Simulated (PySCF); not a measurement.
Adding and removing an electron: KAt

RHF-CCSD(T); basis K def2-SVP, At def2-SVP with ECP60; scalar-relativistic core potentials; PySCF 2.14. Neutral (RHF): singlet (closed shell), Re = 3.216 Å, ωe = 163 cm⁻¹, De = 2.95 eV.

KAt⁺ (UHF): doublet (π ↑), Re = 3.788 Å, ωe = 72.9 cm⁻¹. The energies at the minima are -860.68678 hartree for KAt and -860.43781 for KAt⁺.

Work out the adiabatic ionisation energy, without and with harmonic zero-point energies (1 hartree = 27.2114 eV, 1 eV = 8065.5 cm⁻¹), and the change of the bond length.

At CCSD(T): 0.24897 hartree = 6.775 eV between the minima; the zero-point term (72.9 − 163.0)/2 cm⁻¹ = -0.006 eV makes it 6.769 eV. Re changes by +57.2 pm against the neutral. The electron leaves a π orbital, and the ion is left as a loose complex of an ion and an atom.

Correlated steps freeze 9 core orbitals. Correlated levels converge slowly with the basis: in double zeta they bind strong bonds too weakly, by up to about 1 eV, and carry superposition errors of some tenths. These are scalar-relativistic numbers at best; spin–orbit coupling would shift them, the dissociation energy most. Where the molecule has an RHF reference, its open-shell atoms are computed with UHF. States were picked by a PBE0 search and need not be the measured ground states.

Neutral and ion stand on different kinds of reference determinant, which adds to the error of the difference.
